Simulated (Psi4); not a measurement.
gold atom (Au), doublet (core potentials on Au).

Psi4 was given this input:
```
memory 2 GB

molecule {
0 2
  Au    0.00000000    0.00000000    0.00000000
}

set basis def2-svpd
set reference uks

energy('cam-b3lyp')
print_variables()
```

Q: What does this run give for the <S^2>, total energy, number of basis functions, dipole moment?

A: 
The <S^2> comes out as 0.751 and the total energy comes out as -135.6552 Eh. The number of basis functions is 35 and the dipole moment is 0.00 D.

These values belong to the state on which the SCF converged, which isn't shown to be the lowest.
